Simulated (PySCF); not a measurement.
C₃H₆BBr.
Bonds: C1–C2 (double), C2–C3, C3–B4, B4–Br5. Hydrogens: H6, H7 on C1; H8 on C2; H9, H10 on C3; H11 on B4.

Computed with TDDFT CAM-B3LYP/def2-SVPD, vertical, gas phase, core orbitals frozen in the response (PySCF 2.14.0, density-fitted response routines). Geometry: PBE0-D3(BJ)/def2-SVP, one conformer, isolated molecule. Relativistic effects, spin–orbit coupling among them, are left out although an element past zinc is present. Torsions of this conformer, `[CH2:1]=[CH:2][CH2:3][BH:4][Br:5]`: C1–C2–C3–B4 -122°, C2–C3–B4–Br5 -13°.

Each state is given a Gaussian of 0.5 eV full width at half maximum, with ε(max) = 2.175×10⁸ f / Δν̃ (Δν̃ the width in cm⁻¹). The width is an assumption, not a result. The curve ends short of the highest state used, and states not computed would add to its high-energy end.

E (eV), ε (L mol⁻¹ cm⁻¹) and a bar:
```
     4.26          0 
     4.31          0 
     4.37          1 
     4.43          2 
     4.49          4 
     4.55          8 
     4.60         13 
     4.66         22 
     4.72         33 
     4.78         46 
     4.83         58 
     4.89         70 
     4.95         80 
     5.01         85 
     5.07         86 
     5.12         86 
     5.18         88 
     5.24         97 
     5.30        117 
     5.36        148 #
     5.41        181 #
     5.47        224 #
     5.53        262 #
     5.59        285 #
     5.64        289 #
     5.70        273 #
     5.76        240 #
     5.82        195 #
     5.88        150 #
     5.93        121 
     5.99        107 
     6.05        132 #
     6.11        226 #
     6.17        429 ##
     6.22        720 ###
     6.28       1268 #####
     6.34       2072 ########
     6.40       3131 ############
     6.45       4159 ################
     6.51       5443 #####################
     6.57       6597 #########################
     6.63       7426 #############################
     6.69       7807 ##############################
     6.74       7788 ##############################
```

Task: Locate the maxima and give the states behind the curve.

Result: 245 nm (5.07 eV), ε about 86, made up of S1 (90%) and S2 (10%) (hardly more than a shoulder); 220 nm (5.63 eV), ε about 290, made up of S2 (100%); 185 nm (6.71 eV), ε about 7800, made up of S3 (94%) (ε in L mol⁻¹ cm⁻¹; maxima over ε = 5, shares over 10%). The states used: S1 5.01 eV (f 0.0015); S2 5.63 eV (f 0.0053); S3 6.68 eV (f 0.137); S4 6.89 eV (f 0.0014); S5 7.06 eV (f 0.018); S6 7.34 eV (f 0.338).

Task: Coming from long wavelengths, where does ε first pass 100 L mol⁻¹ cm⁻¹?

Result: At about 236 nm (5.25 eV), 0.25 eV above S1.

Task: Does any computed singlet lie in the visible range?

Result: No computed singlet lies in the visible range (380 to 750 nm); the lowest, at 248 nm, stands 1.74 eV above its violet end (3.26 eV).

Task: What would ε be at 6.71 eV, the highest of these maxima, with half the width (0.25 eV)?

Result: About 14200 L mol⁻¹ cm⁻¹ against 7830, a factor of about 1.8; a lone state at its own centre would give exactly 2.

Time and hardware: the TDDFT CAM-B3LYP/def2-SVPD run behind this (11 atoms in its input) took 31 s of wall time on one thread of Arm Neoverse V1, with a peak memory of 0.77 GiB. The host was shared, so the time is rough.
